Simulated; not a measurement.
Calculated with an electronic-structure code (gas phase, PBE0-D4/def2-TZVP geometries, no zero-point term in ΔE). CBS: MP2 limit from def2 TZ/QZ plus the TZ coupled-cluster correction, frozen cores. This one scheme is used for every species. DFT in def2-TZVPP. Elements past krypton have def2 core potentials. For In outer-core shells are correlated without core-valence functions, which leaves a few kJ/mol of doubt a bond. Each species was taken in one conformer, which may not be the lowest.

Reaction (cleavage of the Al–In bond): `[NH2][InH][AlH][OH]` + CH₃SH → `C[S][AlH][OH]` + `[NH2][InH2]`

`[NH2][InH][AlH][OH]`:

```xyz
9

N     1.847    1.029    1.193
In    0.003    0.208    1.120
Al   -0.797   -0.584   -1.285
O    -2.349   -1.281   -1.342
H     2.455    1.150    0.399
H     2.280    1.373    2.034
H    -0.710    0.183    2.691
H     0.012   -0.475   -2.656
H    -2.741   -1.602   -2.154
```

CH₃SH:

Z-matrix (Å, degrees):
```
C
S 1 1.806
H 1 1.089 2 111.5
H 1 1.089 2 111.5 3 -123.8
H 1 1.090 2 106.2 3 118.1
H 2 1.342 1 97.1 3 61.9
```

`C[S][AlH][OH]`:

Cartesian coordinates in Å:
```
C -1.771 -0.047 0.118
S -0.346 0.902 0.745
Al 1.282 -0.152 -0.233
O 2.888 0.322 0.001
H -1.461 -0.846 -0.556
H -2.302 -0.483 0.963
H -2.435 0.631 -0.416
H 0.977 -1.378 -1.174
H 3.169 1.050 0.551
```

`[NH2][InH2]`:

Cartesian coordinates in Å:
```
N -0.168 -1.001 0.290
In 0.150 0.902 -0.261
H -0.482 -1.282 1.203
H -0.030 -1.796 -0.311
H 0.687 1.108 -1.874
H -0.157 2.069 0.954
```

```tsv
level	ΔE (kcal/mol)
revPBE-D4	-14.9
BLYP-D4	-14.7
r2SCAN-D4	-16.6
B2PLYP	-15.3
r2SCAN0	-16.7
HF/def2-SVP	-16.4
CCSD(T)/def2-SVP	-15.0
CCSD(T)/def2-TZVPP	-15.5
```

(1) What does CCSD(T)/CBS give? (Estimate.)

Largest T1 diagnostic among the species: 0.016.

Answers

(1) The calculation gave: -15.3 kcal/mol. The listed levels differ from it by 0.4, 0.6, -1.3, 0.0, -1.4, -1.1, 0.3, -0.2 kcal/mol.

From BLYP to BHLYP (50 % exact exchange), in def2-TZVPP and without D4, ΔE moves by −2.3 kcal/mol. The D4 term adds −1.0 kcal/mol with B3LYP and −0.5 kcal/mol with PBE0; it sums over pairs of atoms, weighted by their polarisabilities, and B3LYP, whose exchange is more repulsive, gets the larger term. Leaving LDA and LC-ωPBE aside and taking each functional with its dispersion term where it has one, the values, not all of them listed here, spread over 3.8 kcal/mol, from B97M-V to PBE-D4. LDA lies −1.6 kcal/mol from PBE without D4.

CCSD(T)/CBS has its own doubt, a few kJ/mol and more with outer-core shells, so smaller differences from it don't rank the levels.

B3LYP here is the variant with VWN-RPA as its local correlation; programs differ in this.

Wall-clock times of runs on species here (6 to 9 atoms): revPBE-D4/def2-TZVPP single point (4 runs), 0.3 to 3.4 s each; PBE-D4/def2-TZVPP single point (4 runs), 0.4 to 4 s each; CCSD(T)/def2-SVP single point (4 runs), 0.2 to 4.8 s each; r2SCAN-D4/def2-TZVPP single point (4 runs), 0.65 to 8.5 s each; PBE0-D4/def2-TZVP relaxation (4 runs), 2.7 to 57 s each; PBE0-D4/def2-TZVP vibrational analysis (4 runs), 7.5 s to 2.5 min each. They ran on 2 to 4 threads of Arm Neoverse V1 or Intel Xeon 6975P-C (where recorded). Some hosts were shared, so the times are rough. The program was a development build.
